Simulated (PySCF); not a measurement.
Magnetic shielding above rings: a mixed set.

Probes without a nucleus sit at each ring's centroid and 1 Å off its mean plane on both sides; NICS is minus the shielding there, NICSzz its component along the normal. Level: GIAO PBE0/pcSseg-1 (PySCF, non-relativistic, gas phase) on the GFN2-xTB geometries, one conformer each. Atom numbers follow the mapped SMILES.

Question: Order these rings by mean NICS(1)zz, lowest (most negative) first (ppm).
A. ring C3–C4–C5–C6–Si8 in `[CH:1]#[C:2][C:3]1=[CH:4][CH:5]=[C:6]([Cl:7])[SiH2:8]1`
B. ring C2–C3–C4–C5–C7–C9 in `[CH3:1][c:2]1[cH:3][cH:4][c:5]([F:6])[c:7]([F:8])[cH:9]1`
C. ring C3–C4–C5–C6–C9–O10 in `[CH3:1][O:2][C@H:3]1[CH2:4][CH2:5][C:6]([C:7]#[N:8])=[CH:9][O:10]1`
D. ring C5–N6–C7–N8–N9 in `[CH3:1][C:2]([CH3:3])([CH3:4])[c:5]1[n:6][cH:7][nH:8][n:9]1`
E. ring C5–C6–C7–C8 in `[CH3:1][C:2](=[O:3])[O:4][C@@H:5]1[CH2:6][CH2:7][C@H:8]1[C:9]#[N:10]`
F. ring N5–N6–C7–C8–N9 in `[CH3:1][CH:2]([CH3:3])[CH2:4][n:5]1[n:6][cH:7][cH:8][n:9]1`
G. ring C3–S4–C5–C6–C7–C9 in `[CH2:1]=[CH:2][c:3]1[s:4][cH:5][cH:6][c:7](=[O:8])[c:9]1[F:10]`

Answer: F (-34.6), D (-31.9), B (-26.6), G (-5.4), C (-0.1), E (2.8), A (3.9).

```json
{"SMILES": "CC(C)Cn1nccn1", "ring": "5-membered ring with 3 N; formal bonds all aromatic", "NICS(0)": "-13.8", "NICS(1)": "-13.6", "NICS(1)zz": "-34.6", "HOMA": "0.99", "rms pucker (Å)": "0.00", "ring atoms with four or more neighbours": "0"}
{"SMILES": "CC(C)(C)c1nc[nH]n1", "ring": "5-membered ring with 3 N; formal bonds all aromatic", "NICS(0)": "-13.2", "NICS(1)": "-12.2", "NICS(1)zz": "-31.9", "HOMA": "0.94", "rms pucker (Å)": "0.00", "ring atoms with four or more neighbours": "0"}
{"SMILES": "Cc1ccc(F)c(F)c1", "ring": "6-membered carbocycle; formal bonds all aromatic", "NICS(0)": "-11.7", "NICS(1)": "-11.4", "NICS(1)zz": "-26.6", "HOMA": "1.00", "rms pucker (Å)": "0.00", "ring atoms with four or more neighbours": "0"}
{"SMILES": "C=Cc1sccc(=O)c1F", "ring": "6-membered ring with S; bonds drawn aromatic by RDKit's count", "NICS(0)": "-2.4", "NICS(1)": "-4.2", "NICS(1)zz": "-5.4", "HOMA": "0.27", "rms pucker (Å)": "0.00", "ring atoms with four or more neighbours": "0"}
{"SMILES": "CO[C@H]1CCC(C#N)=CO1", "ring": "6-membered ring with O; formal bonds 1 double, 5 single", "NICS(0)": "-2.4", "NICS(1)": "-2.6", "NICS(1)zz": "-0.1", "HOMA": "–", "rms pucker (Å)": "0.20", "ring atoms with four or more neighbours": "3"}
{"SMILES": "CC(=O)O[C@@H]1CC[C@H]1C#N", "ring": "4-membered carbocycle; formal bonds all single", "NICS(0)": "-2.0", "NICS(1)": "-1.2", "NICS(1)zz": "2.8", "HOMA": "–", "rms pucker (Å)": "0.09", "ring atoms with four or more neighbours": "4"}
{"SMILES": "C#CC1=CC=C(Cl)[SiH2]1", "ring": "5-membered ring with Si; formal bonds 2 double, 3 single", "NICS(0)": "0.7", "NICS(1)": "-1.4", "NICS(1)zz": "3.9", "HOMA": "–", "rms pucker (Å)": "0.00", "ring atoms with four or more neighbours": "1"}
```

NICS(0) ties some rings at the printed digit and otherwise keeps the order. The isotropic NICS(1) gives another order. Over the 4 rings with a HOMA value its correlation coefficient with NICS(1)zz is -0.96. HOMA uses Krygowski's 1993 parameters; it is left out where a ring has a four-coordinate atom, a triple bond, no multiple bond or a kind of bond without parameters. NICS(1) and NICS(1)zz are means over the two faces.

Run times: 7 timed runs behind this (PBE0/pcSseg-1 NMR shielding; inputs of 13 to 20 atoms) took 24 s to 1.7 min of wall time each (median 61 s), on one thread of various Arm Neoverse and Intel Xeon processors (where recorded). Some hosts were shared, so the times are rough.
